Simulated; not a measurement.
Valence configurations of neutral astatine. Calculated with a radial shooting solver on a logarithmic mesh with Libxc functionals: scalar-relativistic Kohn-Sham, BLYP, spin-polarised, spherical densities, finite nucleus; open shells are filled with parallel spins first (spin-orbit coupling, left out, can overturn this in heavy ions); Fermi nuclear charge, rms radius 5.5391 fm. Energies are relative to [Hg] 6p5; eigenvalues in eV for spin up.

valence                     E (eV)  moment (Bohr magnetons)    e(4f)    e(5d)   e(6p)    e(6s)
[Hg] 6p5                     0.000                        1  -194.26  -39.432  -6.734  -19.435
[Xe] 4f13 5d10 6s2 6p6      197.70                        1  -216.51  -46.171  -7.531  -21.363
[Xe] 4f14 5d10 6s1 6p6      12.840                        1  -195.99  -41.066  -7.344  -20.502
[Xe] 4f14 5d9 6s2 6p6       34.624                        1  -200.91  -44.402  -7.517  -21.237
[Xe] 4f13.5 5d10 6s2 6p5.5  96.408                        1  -205.31  -42.782  -7.138  -20.409
[Xe] 4f14 5d9.5 6s2 6p5.5   16.924                        1  -197.58  -41.926  -7.132  -20.349

NIST lists [Hg] 6p5 as the ground configuration; this level of theory agrees among the configurations tried. The energies are those of spherical high-spin densities, not of single terms.

Timing: 6 timed runs behind this took 0.28 to 0.3 s of wall time each (median 0.29 s), on one thread (processor not recorded).
